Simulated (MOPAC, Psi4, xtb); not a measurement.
Intermolecular potential of C3H6O ··· H3B (SMILES CC(C)=O and B). Monomers: optimised at B3LYP-D3(BJ) (def2-TZVP), held rigid. Orientation: lowest of the rigid-body minima from ten starts at GFN2-xTB (searched outside a hard wall at short contacts). Only R, the distance of the centres of mass, is varied, so the lowest point isn't the relaxed dimer. The shortest distances reach bonding range, where SAPT0 and rigid monomers are unreliable. The table gives interaction energies.

| R / Å | A | B | C |
|---|---|---|---|
| 2.29 | 50.39 | 66.48 | 49.40 |
| 2.50 | 7.08 | 18.96 | 6.67 |
| 2.70 | -8.69 | 1.38 | -7.24 |
| 2.89 | -12.28 | -4.62 | -10.55 |
| 3.09 | -8.93 | -6.28 | -9.84 |
| 3.27 | -4.72 | -6.17 | -7.89 |
| 3.62 | -0.84 | -4.80 | -4.17 |
| 3.92 | -0.32 | -3.57 | -2.24 |
| 4.38 | -0.39 | -2.17 | -0.95 |
| 5.08 | -0.39 | -1.02 | -0.41 |
| 6.10 | -0.22 | -0.40 | -0.16 |
| 7.41 | -0.10 | -0.15 | -0.06 |

Energies in kcal/mol.

Match the curves with the methods AM1, restricted, heats of formation (MOPAC); GFN1-xTB run with xtb; DF-SCS-MP2/aug-cc-pVDZ, frozen core, counterpoise-corrected run with Psi4.

A is AM1; B is SCS-MP2/aug-cc-pVDZ; C is GFN1-xTB.
